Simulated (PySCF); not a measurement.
A species of formula C4H5N3 has this rotational fingerprint, computed with CAM-B3LYP/def2-SVPD in PySCF (dipole) on a GFN2-xTB geometry, gas phase:

```
Rotational constants : A = 8479, B = 2308, C = 1814 MHz
Dipole components    : |μa| = 0.31 D, |μb| = 0.17 D, |μc| = 0.00 D
Inertial defect      : 0.00 u·Å²
κ                    : -0.85
```

Task: Which candidate fits, each taken in the one conformer that was computed?
A. `[CH2:1]=[CH:2][n:3]1[n:4][cH:5][cH:6][n:7]1` with C1–C2–N3–N4 180°
B. `[H]/[N:1]=[CH:2]\[c:3]1[cH:4][cH:5][nH:6][n:7]1` with N1–C2–C3–C4 180°

Result: A. It is C=Cn1nccn1, an asymmetric top, point group Cs. The candidates at the same level (rigid rotor, commonest isotopes):

| SMILES | A (MHz) | B (MHz) | C (MHz) | μa (D) | μb (D) | μc (D) | Δ (u·Å²) | point group | rotor |
| --- | --- | --- | --- | --- | --- | --- | --- | --- | --- |
| [H]/N=C\c1cc[nH]n1 | 8236 | 2093 | 1669 | 5.06 | 0.42 | 0.00 | 0.00 | Cs | asymmetric top |
| C=Cn1nccn1 | 8479 | 2308 | 1814 | 0.31 | 0.17 | 0.00 | 0.00 | Cs | asymmetric top |

`[H]/N=C\c1cc[nH]n1` has B 9 % too low. In the right answer the mirror of this Cs structure is the ab plane, so μc vanishes by symmetry. No structure here is proved a minimum.

Time and hardware: of two timed runs behind this (TDDFT CAM-B3LYP/def2-SVPD; inputs of 12 atoms), the shorter took 19 s of wall time and the longer 73 s, on one thread of AMD EPYC 9R45 (where recorded). Some hosts were shared with other jobs.
